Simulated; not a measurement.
Reactions of CH8B2N2 (`BNBNC`).

Computed with an electronic-structure code on PBE0-D4/def2-TZVP structures; ΔE is electronic, products minus reactants. CBS: MP2 limit from def2 TZ/QZ plus the TZ coupled-cluster correction, frozen cores. This one scheme is used for every species. DFT in def2-TZVPP. Each species was taken in one conformer, which may not be the lowest.

```
                                                   reaction  ωB97M-V (eV)  r2SCAN-D4 (eV)  PBE-D4 (eV)  B2PLYP (eV)
                              `BNBNC` + NH₃ → `CNBN` + `BN`         -0.28           -0.29        -0.28        -0.30
                                `BNBNC` + H₂ → `BNC` + `BN`          0.39            0.42         0.40         0.34
                                    `BNBNC` → `BNB` + `C=N`          2.49            2.58         2.57         2.35
                          `BNBNC` + CH₃NH₂ → `BNC` + `CNBN`         -0.40           -0.42        -0.42        -0.42
                `BNBNC` + `N[SiH3]` → `BNBN[SiH3]` + CH₃NH₂          0.06            0.07         0.07         0.08
                              `BNBNC` + H–F → `CNBF` + `BN`         -0.80           -0.83        -0.76        -0.85
                        `BNBNC` + SiH₄ → `CNB[SiH3]` + `BN`          0.79            0.73         0.63         0.77
                  `BNBNC` + `C=C(N)O` → `BOC(=C)N` + `CNBN`         -0.03           -0.05        -0.05        -0.08
`BNBNC` + `[SiH3]N[SiH2]Cl` → `BN([SiH3])[SiH2]Cl` + `CNBN`          0.00            0.01         0.01         0.02
  `BNBNC` + `N[SiH]([SiH3])S` → `BN[SiH]([SiH3])S` + `CNBN`         -0.27           -0.26        -0.26        -0.25
```

Give the CCSD(T)/CBS values in the same order. (Estimate.)

The program gave: -0.22, 0.41, 2.44, -0.37, 0.05, -0.70, 0.76, -0.04, 0.00, -0.24 eV.

Largest T1 diagnostic: 0.014, for `BOC(=C)N`.

Wall times of runs on species here (2 to 13 atoms): PBE-D4/def2-TZVPP single point (21 runs), 0.1 to 4.1 s each; PBE0-D4/def2-TZVP vibrational analysis (18 runs), 0.15 s to 3.5 min each. They ran on 2 to 4 threads of various AMD EPYC, Arm Neoverse and Intel Xeon processors (where recorded). Some hosts were shared, so the times are rough. The program was a development build.
